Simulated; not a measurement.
Results of a calculation; reference values are marked as such.
Coherent X-ray form factor from a spherical all-electron density. Level of theory: scalar-relativistic Kohn-Sham, PBE, spin-polarised, spherical densities, point nucleus (a radial shooting solver on a logarithmic mesh with Libxc functionals).

| sin(theta)/lambda (1/angstrom) | f0 (electrons) |
|---|---|
| 0.05 | 84.832 |
| 0.1 | 81.712 |
| 0.15 | 77.514 |
| 0.2 | 73.062 |
| 0.25 | 68.833 |
| 0.3 | 64.976 |
| 0.4 | 58.235 |
| 0.5 | 52.396 |
| 0.6 | 47.275 |
| 0.8 | 39.039 |
| 1 | 32.841 |
| 1.25 | 26.770 |
| 1.5 | 22.062 |
| 2 | 16.288 |

The species is in the configuration that NIST lists as its ground one. Which atom or ion scatters so?

Answer. The francium ion Fr+, [Rn]. Extrapolating in s^2 from the first two rows gives f0(0) = 85.9, near the electron count 86; among species with that count, the fall with angle is slower the higher Z, and the table is that of Z = 87; from so few rows the species is fixed only to a neighbour or two.

The calculation behind this took 0.31 s on one thread (processor not recorded).
